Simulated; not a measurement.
Reactions of CH5AlFNSi (`FC1N[SiH]1[AlH2]`).

Calculated with an electronic-structure code (gas phase, PBE0-D4/def2-TZVP geometries, no zero-point term in ΔE). CCSD(T)/CBS adds triple-zeta CCSD(T) − MP2 to the extrapolated MP2 energy (def2 sets, frozen cores). This one scheme is used for every species. Functionals use def2-TZVPP. B3LYP here is the variant with VWN-RPA as its local correlation; programs differ in this. Each species was taken in one conformer, which may not be the lowest. Close contacts that the SMILES don't draw, and that count in the energies: Al···F 1.99 Å in `[F][Al]([F])[S][AlH2]`.

| reaction | B3LYP-D4 (kcal/mol) | B97M-V (kcal/mol) |
| --- | --- | --- |
| `F[C@H]1N[Si@@H]1[AlH2]` + tert-butanol → `CC(C)(C)[O][AlH2]` + `FC1N[SiH2]1` | -31.6 | -30.3 |
| `F[C@H]1N[Si@@H]1[AlH2]` + `[AlH2][SH]` → `[AlH2][S][AlH2]` + `FC1N[SiH2]1` | -26.3 | -26.2 |
| `F[C@H]1N[Si@@H]1[AlH2]` + `O[SiH2]S` → `[AlH2][O][SiH2]S` + `FC1N[SiH2]1` | -37.1 | -36.1 |
| `F[C@H]1N[Si@@H]1[AlH2]` + `[F][Al]([F])[SH]` → `[F][Al]([F])[S][AlH2]` + `FC1N[SiH2]1` | -30.7 | -32.6 |
| `F[C@H]1N[Si@@H]1[AlH2]` + `FC[SiH2]F` → `FC[SiH](F)[AlH2]` + `FC1N[SiH2]1` | 5.0 | 6.0 |
| `F[C@H]1N[Si@@H]1[AlH2]` + `N[SiH2]O[SiH3]` → `[AlH2][NH][SiH2]O[SiH3]` + `FC1N[SiH2]1` | -23.3 | -22.5 |

Problem. Give the CCSD(T)/CBS values in the same order. (Best estimate.)

Solution. Computed: -30.5, -27.6, -36.8, -33.3, 5.4, -23.5 kcal/mol.

Largest T1 diagnostic: 0.015, for `F[C@H]1N[Si@@H]1[AlH2]`.

Wall times of runs on species here (5 to 17 atoms): PBE0-D4/def2-TZVPP single point (14 runs), 1.1 to 11 s each on 2 to 4 threads, plus one NVIDIA H100 GPU for one of the runs; PBE0-D4/def2-TZVP vibrational analysis (12 runs), 26 s to 2.8 min each on 2 to 4 threads. They ran on various AMD EPYC and Arm Neoverse processors (where recorded). Some hosts and some GPUs were shared with other jobs. The program was a development build.
